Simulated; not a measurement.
All-electron atom: Mn in [Ar] 3d5 4s2.

Method: non-relativistic Kohn-Sham, BP86, spin-unpolarised, spherical densities, point nucleus; computed with a radial shooting solver on a logarithmic mesh with Libxc functionals.

Energy parts (eV):
total: -31319.188
kinetic: 31293.089
electron-nucleus: -74404.723
Hartree: 13206.092
exchange-correlation: -1413.647

Orbitals (lengths in bohr, moments of r in powers of bohr; <r^-3> diverges for s and p1/2):
orbital  occ.  eigenvalue (eV)     <r^2>       <r^4>  <r^-3>   <1/r>
1s          2        -6376.260  0.005081  0.00006594       -   24.52
2s          2        -733.1632   0.09413     0.01546       -   5.222
2p          6        -628.4489   0.07572     0.01167   404.6   5.170
3s          2         -84.2722    0.8536       1.186       -   1.640
3p          6         -54.3851    0.9720       1.671   49.47   1.514
3d          5          -7.1490     1.997       11.95   4.064   1.132
4s          2          -5.1906     11.22       215.2       -  0.4176
4p          0          -1.4920     23.37        1077   1.641  0.2935

The highest occupied level is 4s at -5.191 eV. The electron density at the nucleus is 1.058e+04 e/bohr^3.

The calculation behind this took 0.12 s (wall time) on one thread (processor not recorded).
